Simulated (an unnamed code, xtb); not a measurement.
## Relative energy of two structures of CH2ClFSi+

We compare a, a doublet given by its coordinates, with b, the doublet with the links of `F[SiH+][CH]Cl`. Both are isolated ions in the gas phase, relaxed with B3LYP-D3(BJ)/def2-SVP; the shapes shown needn't be the lowest conformers.

a (Å):

```json
{"atom": "C", "x (Å)": "-0.6509", "y (Å)": "0.9957", "z (Å)": "-0.0543"}
{"atom": "Cl", "x (Å)": "0.1363", "y (Å)": "0.4165", "z (Å)": "-1.4719"}
{"atom": "F", "x (Å)": "1.7817", "y (Å)": "-0.1271", "z (Å)": "1.2082"}
{"atom": "Si", "x (Å)": "0.4110", "y (Å)": "0.5575", "z (Å)": "1.6344"}
{"atom": "H", "x (Å)": "-1.6268", "y (Å)": "0.5155", "z (Å)": "0.1337"}
{"atom": "H", "x (Å)": "-0.7184", "y (Å)": "2.0973", "z (Å)": "-0.0099"}
```

Close contacts (Å): C1–Cl2 1.72, C1–Si4 2.04, F3–Si4 1.59, C1–H5 1.10, C1–H6 1.10.

b (Å):

```xyz
6

C     0.6530   -1.2829    1.1236
Cl   -0.0804    0.0656    1.7939
F     2.5080   -2.4345   -0.7611
Si    1.8652   -1.1100   -0.1856
H     2.3193    0.1539   -0.7766
H     0.3548   -2.2616    1.5241
```

Quicker runs give these differences E(b) − E(a): GFN2-xTB −44.1 kJ/mol; HF/STO-3G +71.3 kJ/mol (at GFN2-xTB geometries); r2SCAN-D4/def2-SVP −0.6 kJ/mol (at GFN2-xTB geometries).

Q: Estimate which is lower in electronic energy at CCSD(T)/def2-SVP + ΔMP2/def2-TZVPP, and by roughly how much.

A: The CCSD(T)/def2-SVP + ΔMP2/def2-TZVPP calculation puts structure b lower, by 9.7 kJ/mol.

How the difference moves with the method:

```
                             level               geometry  E(b) − E(a) (kJ/mol)  departure from the last row (kJ/mol)  job, with rough time for the two
                          GFN2-xTB               GFN2-xTB                   −44.1                                 −34.4                      optimisation
                         HF/STO-3G               GFN2-xTB                   +71.3                                 +81.1               single point, 0.3 s
                r2SCAN-D4/def2-SVP               GFN2-xTB                    −0.6                                  +9.1               single point, 3.2 s
             B3LYP-D3(BJ)/def2-SVP  B3LYP-D3(BJ)/def2-SVP                    −0.2                                  +9.5                optimisation, 38 s
                       HF/def2-SVP  B3LYP-D3(BJ)/def2-SVP                   −25.7                                 −16.0           part of the CCSD(T) run
                      MP2/def2-SVP  B3LYP-D3(BJ)/def2-SVP                   −11.9                                  −2.2           part of the CCSD(T) run
                  CCSD(T)/def2-SVP  B3LYP-D3(BJ)/def2-SVP                    −6.9                                  +2.8                      single point
CCSD(T)/def2-SVP + ΔMP2/def2-TZVPP  B3LYP-D3(BJ)/def2-SVP                    −9.7                                                      single point, 21 s
```

HF/STO-3G puts the two in the other order. r2SCAN-D4/def2-SVP, B3LYP-D3(BJ)/def2-SVP find them nearly level. The largest departure from CCSD(T)/def2-SVP + ΔMP2/def2-TZVPP is that of HF/STO-3G, 81.1 kJ/mol. A small imaginary or near-zero mode remains, so no thermal terms are given. The last row adds to CCSD(T) the change of the MP2 difference between the two basis sets, here −2.8 kJ/mol.

Open shells are spin-unrestricted. The correlated steps freeze 12 core orbitals. Programs: unnamed code, xtb 6.7.1; the last row on 1 thread of Intel(R) Xeon(R) 6975P-C (Granite Rapids) on a shared host.
